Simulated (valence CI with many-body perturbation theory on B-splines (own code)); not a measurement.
# Which ion has this spectrum?

A relativistic CI+MBPT calculation for an atom or ion with 13 electrons gives these levels (× 10³ cm⁻¹):

| J | Parity | E | g |
| --- | --- | --- | --- |
| 1/2 | odd | 0.00 | 0.63 |
| 1/2 | even | 2267.2 | 2.01 |
| 3/2 | odd | 13092 | 1.31 |
| 3/2 | even | 14967 | 1.58 |
| 5/2 | even | 15193 | 1.31 |
| 3/2 | even | 15368 | 0.96 |
| 1/2 | even | 15554 | 1.29 |
| 3/2 | even | 15947 | 0.84 |
| 3/2 | odd | 17434 | 0.60 |
| 5/2 | odd | 17679 | 0.99 |
| 3/2 | odd | 17685 | 1.15 |
| 1/2 | odd | 18025 | 0.41 |
| 3/2 | odd | 18192 | 1.25 |
| 5/2 | even | 18403 | 1.18 |

The energies are calculated, and their last digits are not significant.

Q: Which is it?
A. Cf85+
B. Md88+
C. Fm87+
D. No89+

A: C. Fm87+, ground level (3s^2 3p1/2) J=1/2.

Timing: a run of the calculation behind this took 68 s of wall time on one thread of Arm Neoverse V1. The host was shared, so the time is rough.
